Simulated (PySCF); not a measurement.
## How methods differ on the ionisation energy of Cm⁸⁹⁺

Cm⁸⁹⁺ [He] 2s2 2p3 (4S) → Cm⁹⁰⁺ [He] 2s2 2p2 (3P), as a difference of total energies. All numbers are calculated (PySCF 2.14, scalar relativity by spin-free X2C-1e, in an even-tempered Gaussian basis (18 s from 82 bohr⁻², ratio 2.2; 13 p from 110 bohr⁻², ratio 2.2; 5 d from 390 bohr⁻², ratio 2.4; 5 f from 580 bohr⁻², ratio 2.4; 4 g from 870 bohr⁻², ratio 2.4)). Correlated levels: nothing frozen; virtual orbitals above 40 to 60 times the deepest correlated orbital energy dropped. The calculations carry no spin-orbit coupling.

| method | ionisation energy (eV) |
| --- | --- |
| UHF | 30659.5 |
| LDA | 30646.9 |
| PBE | 30651.2 |
| PBE0 | 30653.6 |
| r2SCAN | 30660.6 |
| PW91 | 30653.7 |
| r2SCANh | 30660.6 |
| MP2 (all electrons) | 30660.2 |
| SCS-MP2 (all electrons) | 30659.7 |

Spin-orbit coupling is strong in these open shells (close to jj coupling). The scalar numbers leave it out and a first-order estimate fails, so it can dominate the gap to the real levels.

For this ion Breit and QED terms and the two-electron picture change, all absent here, outweigh the differences among the correlated methods.

For comparison: 29100 ± 300 eV (theoretical estimate listed by NIST; NIST Atomic Spectra Database, ionization energies).
